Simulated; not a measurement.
The numbers below are computed, except where a source is named.
Ionisation ladder of americium, from Am LXIII to Am LXXV. Each ion is in the ground configuration listed by NIST, and IE = E(next ion) - E(this ion). Code: a radial shooting solver on a logarithmic mesh with Libxc functionals. Model: Dirac Kohn-Sham, LDA (Slater exchange, Perdew-Wang correlation), spin-unpolarised, spherical densities, finite nucleus; open shells fill j = l - 1/2 first; Fermi nuclear charge, rms radius 5.9048 fm.

| species | configuration | E (hartree) | IE, Delta-SCF (eV) | -e(HOMO) (eV) | HOMO | <r> HOMO (bohr) | IE, NIST (eV) | kind | error (eV) |
|---|---|---|---|---|---|---|---|---|---|
| Am LXIII | [Ar] 3d10 4s2 4p3 | -27220.7969 | 4197.8 | 4158.6 | 4p3/2 | 0.294 | 4191 | theory | +6.8 |
| Am LXIV | [Ar] 3d10 4s2 4p2 | -27066.5302 | 4662.2 | 4619.1 | 4p1/2 | 0.268 | 4642 | theory | +20.2 |
| Am LXV | [Ar] 3d10 4s2 4p1 | -26895.1968 | 4748.4 | 4705.3 | 4p1/2 | 0.266 | 4733 | theory | +15.4 |
| Am LXVI | [Ar] 3d10 4s2 | -26720.6954 | 4983.2 | 4941.5 | 4s1/2 | 0.271 | 4960 | theory | +23.2 |
| Am LXVII | [Ar] 3d10 4s1 | -26537.5654 | 5065.3 | 5024.7 | 4s1/2 | 0.270 | 5050 | theory | +15.3 |
| Am LXVIII | [Ar] 3d10 | -26351.4200 | 8048.4 | 7959.8 | 3d5/2 | 0.130 | 8040 | theory | +8.4 |
| Am LXIX | [Ar] 3d9 | -26055.6467 | 8226.6 | 8137.2 | 3d5/2 | 0.130 | 8210 | theory | +16.6 |
| Am LXX | [Ar] 3d8 | -25753.3256 | 8406.2 | 8316.1 | 3d5/2 | 0.129 | 8390 | theory | +16.2 |
| Am LXXI | [Ar] 3d7 | -25444.4041 | 8587.2 | 8496.5 | 3d5/2 | 0.128 | 8590 | theory | -2.8 |
| Am LXXII | [Ar] 3d6 | -25128.8301 | 8769.6 | 8678.2 | 3d5/2 | 0.127 | 8770 | theory | -0.4 |
| Am LXXIII | [Ar] 3d5 | -24806.5524 | 8953.4 | 8861.3 | 3d5/2 | 0.127 | 8950 | theory | +3.4 |
| Am LXXIV | [Ar] 3d4 | -24477.5210 | 9386.5 | 9290.2 | 3d3/2 | 0.121 | 9380 | theory | +6.5 |
| Am LXXV | [Ar] 3d3 | -24132.5741 | 9580.0 | 9483.0 | 3d3/2 | 0.120 | 9560 | theory | +20.0 |

Reference values: NIST Atomic Spectra Database (exp. = measured, semi-emp. = semi-empirical, theory = theoretical value adopted there). The ionisation energy per charge of the ion left behind rises most, in proportion, at Am LXVIII ([Ar] 3d10), from 75.601 to 118.36 eV. Spin polarisation and multiplet splitting are left out, so open shells lie too high by an amount that depends on their filling.

Beside tabulated values, note that spin-unpolarised runs miss the spin-polarisation part of the exchange energy of open shells.

Timing: 14 timed runs behind this needed 0.04 to 2.3 s of wall time each (median 0.05 s), on one thread (processor not recorded).
